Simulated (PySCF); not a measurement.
Isomers of CH3B2N. Isolated molecules, 0 K electronic values unless said otherwise. One relaxed conformer stands for each flexible species; it need not be the lowest. Strings in code marks are SMILES.

These are ωB97X-D3(BJ)/def2-TZVP // PBE0-D3(BJ)/def2-TZVP run with PySCF values and carry that method's errors. All candidates: neutral, multiplicity 1. Excitations are Tamm–Dancoff values on a coarser integration grid. The basis has no diffuse functions, so Rydberg states are missing or too high.

The HOMO is -7.30 eV and the brightest of the four lowest singlets (TDA) is 4.02 eV. The S1 excitation (TDA) comes out as 0.60 eV.

**Question.** Identify which member has these values.
A) `B=NB=C`
B) `BB=C=N`
C) `NB1B=C1`
D) `B=BN=C`

**Answer.** D, `B=BN=C`. The others give `BB=C=N`: -8.54 eV, 4.81 eV, 1.28 eV; `NB1B=C1`: -9.46 eV, 5.77 eV, 3.39 eV; `B=NB=C`: -8.10 eV, 5.45 eV, 3.15 eV
